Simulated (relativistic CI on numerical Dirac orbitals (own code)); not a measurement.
# Inner-shell lines of Cm81+

Calculated at this level of theory: Dirac-Coulomb-Breit CI, separate exchange-only KLI orbitals for each configuration, model QED (radiative potential, 1s self-energy scaled to tabulated hydrogen-like ionisation energies), unscaled Slater integrals (own radial code, finite nucleus).

CI space (outside the closed core 1s2 2p6): 2s2 3s2 3p3, 2s 3s2 3p4, 2s 3s2 3p3 4p, 2s 3s 3p4 4p, 2s2 3s 3p4, 2s 3s 3p5. Levels of other configurations are missing.

The table holds the strongest lines. The upper levels have an inner-shell vacancy. Auger decay, open to those above the ionisation limit, is not computed, and radiative decays to configurations outside the model are missing too. Absolute energies can be off by a few tenths of a per cent, so close lines can change order. LS names give the leading component, which can be well under half, for lower levels too. Brackets number the levels in order of energy.

```
 E (eV)                      Upper                    Lower   A (s⁻¹)  gA (s⁻¹)
19469.3     2s 3s2 3p4 4P_5/2 [14]  2s2 3s2 3p3 2D°_5/2 [3]  9.79e+14  5.88e+15
19480.3     2s 3s2 3p4 2S_1/2 [16]  2s2 3s2 3p3 2P°_1/2 [4]  2.13e+15  4.26e+15
19481.3     2s 3s2 3p4 2P_3/2 [15]  2s2 3s2 3p3 2D°_5/2 [3]  1.73e+15  6.94e+15
19483.9     2s 3s2 3p4 2D_5/2 [19]  2s2 3s2 3p3 2P°_3/2 [8]  1.41e+15  8.44e+15
19485.1     2s 3s2 3p4 4P_5/2 [14]  2s2 3s2 3p3 4S°_3/2 [2]  1.13e+15  6.77e+15
20768.4     2s 3s2 3p4 2P_3/2 [15]  2s2 3s2 3p3 2P°_3/2 [1]  1.88e+15  7.54e+15
20769.8     2s 3s 3p5 4P°_5/2 [21]    2s2 3s 3p4 4P_5/2 [5]  9.27e+14  5.56e+15
20784.9     2s 3s2 3p4 2D_5/2 [19]  2s2 3s2 3p3 2D°_5/2 [3]  9.06e+14  5.44e+15
20788.8     2s 3s2 3p4 4P_3/2 [17]  2s2 3s2 3p3 4S°_3/2 [2]  7.28e+14  2.91e+15
20794.6     2s 3s2 3p4 2D_3/2 [20]  2s2 3s2 3p3 2D°_5/2 [3]  1.25e+15  5.01e+15
20797.4     2s 3s2 3p4 2P_1/2 [18]  2s2 3s2 3p3 4S°_3/2 [2]  1.56e+15  3.13e+15
20799.3     2s 3s 3p5 2P°_3/2 [22]    2s2 3s 3p4 4P_5/2 [5]  1.42e+15  5.67e+15
25345.5  2s 3s 3p4 4p 4D°_7/2 [52]    2s2 3s 3p4 4P_5/2 [5]  4.94e+14  3.95e+15
25361.0  2s 3s2 3p3 4p 2D_5/2 [30]  2s2 3s2 3p3 2P°_3/2 [1]  5.18e+14  3.11e+15
25380.1  2s 3s2 3p3 4p 2F_7/2 [44]  2s2 3s2 3p3 2D°_5/2 [3]  5.19e+14  4.15e+15
25882.5  2s 3s 3p4 4p 4P°_5/2 [84]    2s2 3s 3p4 4P_5/2 [5]  5.32e+14  3.19e+15
25888.3  2s 3s2 3p3 4p 2D_5/2 [36]  2s2 3s2 3p3 2P°_3/2 [1]  5.83e+14  3.50e+15
25894.4  2s 3s 3p4 4p 4D°_7/2 [85]    2s2 3s 3p4 4P_5/2 [5]  3.30e+14  2.64e+15
25910.4  2s 3s2 3p3 4p 2D_5/2 [71]  2s2 3s2 3p3 2D°_5/2 [3]  4.68e+14  2.81e+15
25912.8  2s 3s2 3p3 4p 2F_7/2 [72]  2s2 3s2 3p3 2D°_5/2 [3]  4.21e+14  3.37e+15
```

The calculation behind this took 0.5 s of wall time on one thread (processor not recorded).
